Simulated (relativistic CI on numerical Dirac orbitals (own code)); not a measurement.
# Line list: Electric-dipole lines, Lr⁵⁹⁺

Method of calculation: Dirac-Coulomb-Breit CI, orbitals from a KLI potential per configuration, model QED (radiative potential, 1s self-energy scaled to tabulated hydrogen-like ionisation energies), unscaled Slater integrals (own radial code, finite nucleus).

Configurations in the expansion (outside the closed core [Ar] 3d10): 4s²4p⁶4d⁸, 4s²4p⁶4d⁷4f, 4s²4p⁵4d⁹, 4s²4p⁵4d⁸4f, 4s4p⁶4d⁹, 4s4p⁶4d⁸4f, 4s²4p⁶4d⁷5s, 4s²4p⁶4d⁶4f5s, 4s²4p⁶4d⁷5p, 4s²4p⁵4d⁸5s, 4s²4p⁶4d⁷5f, 4s²4p⁶4d⁶5s5p, 4p⁶4d⁹4f, 4s²4p⁶4d⁷6p, 4s4p⁶4d⁸5p, 4p⁶4d⁹5p, 4p⁶4d¹⁰, 4p⁵4d¹⁰4f, 4p⁶4d⁹5s, 4p⁵4d¹⁰5s, 4p⁵4d⁹4f5s. Double excitations out of closed p, d and f shells are left out; levels of such configurations are missing from the list, as are those of other unlisted configurations, and high levels can miss mixing partners.

```tsv
λ vac (nm)	Lower	Upper	A (s⁻¹)	log gf	S velocity/length
2.4942	4s²4p⁶4d⁸ ³F4 [1]	4s²4p⁶4d⁷4f ³D°3 [138]	7.58e+12	0.69	0.80
2.5137	4s²4p⁶4d⁸ ¹D2 [2]	4s²4p⁶4d⁷4f ³P°2 [140]	3.93e+12	0.27	0.79
2.5214	4s²4p⁶4d⁸ ³F4 [1]	4s²4p⁶4d⁷4f ³F°4 [132]	3.64e+12	0.49	0.75
2.5280	4s²4p⁶4d⁸ ³F3 [4]	4s²4p⁶4d⁷4f ³F°3 [203]	5.35e+12	0.55	0.76
2.5281	4s²4p⁶4d⁸ ¹D2 [2]	4s²4p⁶4d⁷4f ¹D°2 [136]	7.01e+12	0.53	0.79
2.5295	4s²4p⁶4d⁸ ¹D2 [2]	4s²4p⁶4d⁷4f ¹F°3 [135]	4.89e+12	0.52	0.80
2.5308	4s²4p⁶4d⁸ ¹S0 [3]	4s²4p⁶4d⁷4f ¹P°1 [150]	9.08e+12	0.42	0.77
2.5309	4s²4p⁶4d⁸ ¹D2 [2]	4s²4p⁶4d⁷4f ³S°1 [134]	9.01e+12	0.41	0.71
2.5314	4s²4p⁶4d⁸ ³F4 [1]	4s²4p⁶4d⁷4f ³D°3 [128]	2.28e+12	0.19	0.70
2.5366	4s²4p⁶4d⁸ ³P1 [6]	4s²4p⁶4d⁷4f ³D°1 [208]	7.11e+12	0.31	0.78
2.5390	4s²4p⁶4d⁸ ³P2 [5]	4s²4p⁶4d⁷4f ³D°2 [206]	5.84e+12	0.45	0.77
2.5449	4s²4p⁶4d⁸ ³F4 [1]	4s²4p⁶4d⁷4f ³F°4 [125]	5.73e+12	0.70	0.74
2.5481	4s²4p⁶4d⁸ ³F4 [1]	4s²4p⁶4d⁷4f ³G°5 [124]	9.27e+12	1.00	0.81
2.5512	4s²4p⁶4d⁸ ³F3 [4]	4s²4p⁶4d⁷4f ³D°2 [198]	4.57e+12	0.35	0.72
2.5576	4s²4p⁶4d⁸ ¹G4 [7]	4s²4p⁶4d⁷4f ¹H°5 [205]	9.34e+12	1.00	0.84
2.5624	4s²4p⁶4d⁸ ¹D2 [2]	4s²4p⁶4d⁷4f ³D°3 [128]	2.88e+12	0.30	0.75
2.5704	4s²4p⁶4d⁸ ³F3 [4]	4s²4p⁶4d⁷4f ³G°4 [196]	7.58e+12	0.83	0.80
2.5723	4s²4p⁶4d⁸ ³P2 [5]	4s²4p⁶4d⁷4f ³D°3 [200]	6.00e+12	0.62	0.77
2.5745	4s²4p⁶4d⁸ ¹G4 [7]	4s²4p⁶4d⁷4f ¹G°4 [204]	7.22e+12	0.81	0.69
2.5794	4s²4p⁶4d⁸ ³F2 [8]	4s²4p⁶4d⁷4f ³G°3 [222]	8.57e+12	0.78	0.80
2.7010	4s²4p⁶4d⁸ ³F2 [8]	4s²4p⁶4d⁷4f ³F°2 [217]	4.29e+12	0.37	0.72
2.8687	4s²4p⁶4d⁷4f ³G°4 [10]	4s²4p⁵4d⁸4f ³F3 [261]	2.93e+12	0.40	0.83
2.8702	4s²4p⁶4d⁷4f ³I°7 [29]	4s²4p⁵4d⁸4f ³H6 [306]	3.79e+12	0.78	0.83
2.8752	4s²4p⁶4d⁷4f ⁵I°8 [27]	4s²4p⁵4d⁸4f ⁵H7 [302]	4.66e+12	0.94	0.82
2.8771	4s²4p⁶4d⁷4f ³I°7 [16]	4s²4p⁵4d⁸4f ³H6 [271]	4.55e+12	0.87	0.82
2.8860	4s²4p⁶4d⁷4f ⁵G°5 [11]	4s²4p⁵4d⁸4f ³G4 [262]	2.29e+12	0.41	0.83
3.0338	4s²4p⁶4d⁷4f ³H°6 [15]	4s²4p⁵4d⁸4f ³H6 [247]	2.10e+12	0.58	0.90
3.0441	4s²4p⁶4d⁷4f ⁵I°8 [27]	4s²4p⁵4d⁸4f ⁵I8 [279]	2.07e+12	0.69	0.92
3.0488	4s²4p⁶4d⁷4f ³I°7 [16]	4s²4p⁵4d⁸4f ³I7 [246]	2.27e+12	0.68	0.92
3.1756	4s²4p⁶4d⁸ ³F4 [1]	4s²4p⁶4d⁷4f ³G°5 [40]	8.22e+11	0.14	0.78
```

Terms are leading LS components. Brackets give the number of a level in order of energy, since labels repeat. The list gives strong lines, with weight on those to low levels, among the lowest 400 of 2840 levels, so that lines to higher ones, which can be the strongest, are missing. Levels whose partners in the same complex of configurations lie outside the list can be far off, and so can their lines. Rates are taken at the computed energies, electric ones in the length gauge. A velocity-to-length ratio far from 1 marks an uncertain rate.

At this charge energies of transitions that change n are usually good to better than 1 %, and those within a shell (Δn = 0) to a few per cent.

LS names give the leading component of a level, which can be under half, so a name can repeat, a term be missing and a line seem to break the LS rules.

Run time: the calculation behind this took 4.7 s of wall time on one thread of Arm Neoverse N1. The host was shared with other jobs, which can slow a run.
